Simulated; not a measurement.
Dy2+, configuration [Xe] 4f10.

Calculated with a radial shooting solver on a logarithmic mesh with Libxc functionals: scalar-relativistic Kohn-Sham, Wu-Cohen GGA, spin-unpolarised, spherical densities, point nucleus.

Energy parts (eV):
part                      energy
total                 -330770.99
kinetic                356885.47
electron-nucleus      -808649.75
Hartree                128114.95
exchange-correlation    -7121.67

Orbitals (lengths in bohr, moments of r in powers of bohr; <r^-3> diverges for s and p1/2):
orbital,occ.,eigenvalue (eV),<r>,<r^2>,<r^-3>,<1/r>
1s,2,-53671.61,0.02112,0.0006094,-,74.57
2s,2,-8949.045,0.08977,0.009520,-,17.33
2p,6,-7942.543,0.07945,0.007707,12810,16.09
3s,2,-2002.555,0.2346,0.06287,-,6.375
3p,6,-1693.595,0.2334,0.06314,2725,5.976
3d,10,-1296.136,0.2121,0.05284,364.7,5.668
4s,2,-407.0773,0.5300,0.3171,-,2.689
4p,6,-305.3762,0.5617,0.3590,610.8,2.465
4d,10,-166.8948,0.6100,0.4321,68.36,2.173
4f,10,-17.1049,0.8663,1.020,9.014,1.558
5s,2,-63.0818,1.300,1.902,-,1.019
5p,6,-39.4287,1.534,2.672,77.38,0.8493
5d,0,-13.5030,2.457,7.091,3.476,0.5218
6s,0,-14.3607,3.393,12.87,-,0.3726

The highest occupied level is 4f at -17.105 eV. The density falls to 0.001 e/bohr^3 at r = 3.39 bohr. Summed over all electrons, <r^2> = 38.24 bohr^2, which gives a Langevin (diamagnetic) susceptibility term of -30.3 x 10^-6 cm^3/mol.

Run on one thread of a shared host, so times are rough (Intel(R) Xeon(R) Platinum 8259CL CPU @ 2.50GHz): 0.32 s of CPU time, 0.32 s wall, 16 iterations on 2587 mesh points.
